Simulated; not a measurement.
Saddle point of CH4Cl3Ga, singlet (GaCl₃ ([Cl][Ga]([Cl])[Cl]) + CH₄ → CH₃Cl₂Ga ([CH3][Ga]([Cl])[Cl]) + HCl; bonds formed: Ga1–C6, Cl2–H5; bonds broken: Ga1–Cl2, H5–C6), PBE0-D4/def2-TZVP structure:

Ga1  (-0.661, -0.270, -0.785)
Cl2  (1.079, 1.162, -1.653)
Cl3  (-0.452, -2.208, -1.649)
Cl4  (-2.534, 0.741, -0.910)
H5  (0.904, 0.672, -0.227)
C6  (0.328, -0.010, 1.018)
H7  (1.297, 0.459, 1.248)
H8  (-0.409, 0.505, 1.634)
H9  (0.448, -1.051, 1.324)
(Å)

Energies are electronic, without zero-point energy. Barriers and step energies count from the start structure reached by relaxing down the imaginary mode; all methods use the PBE0-D4 structures, on which another method's saddle can fall below an end. Computed with an electronic-structure code (basis: def2-TZVPP, with def2-QZVPP for the basis limit); correlated methods freeze the cores. Filled d shells of the heavier atoms are correlated. The def2 sets are not built for correlating such inner shells, so the correlated values are less sure here. B3LYP uses VWN-RPA correlation. Extrapolation: Hartree–Fock as exp(−7.88 √X), correlation as X^−2.97.

```tsv
method	barrier (kcal/mol)	step energy (kcal/mol)
SPW92	28.04	16.91
PBE-D4	36.12	20.23
BLYP-D4	?	21.34
r2SCAN-D4	?	22.12
B97M-V	44.07	23.87
PBE0-D4	?	21.43
B3LYP-D4	43.53	22.23
r2SCAN0-D4	40.96	22.68
BHLYP-D4	47.86	23.88
CAM-B3LYP-D4	44.11	22.02
wB97X-V	43.87	22.13
wB97M-V	43.03	21.43
B2PLYP	44.35	22.81
PBE-QIDH	41.62	22.30
RPA on PBE	43.26	21.30
HF	59.90	28.75
MP2	41.61	21.66
CCSD	46.12	22.50
CCSD(T)	43.48	21.91
```

Problem. Fill in the withheld barriers. (An estimate is asked for; the value comes from the calculation.)

Solution. Computed: PBE0-D4 39.30; BLYP-D4 41.38; r2SCAN-D4 38.69 kcal/mol. Each is the energy of the saddle less that of the start structure, by the same method.

For comparison, the barrier by CCSD(T) at an estimated basis limit (MP2 extrapolated from triple and quadruple zeta, plus CCSD(T) − MP2 in triple zeta) is 42.76 kcal/mol.

The T1 diagnostic stays at or below 0.011.

Labels in which every atom is bracketed show which atoms are joined, not bond orders.

For scale, one of the runs: CCSD(T)/def2-TZVPP, 261 basis functions, launched by `dft run in.yaml --threads 8 --pin off --events-out ev --progress --plain --max-ram 19148MiB`. Time: 2.3 min of wall clock on 8 CPU threads of an Arm Neoverse V2; the host was shared. Peak host memory: 5.8 GiB.
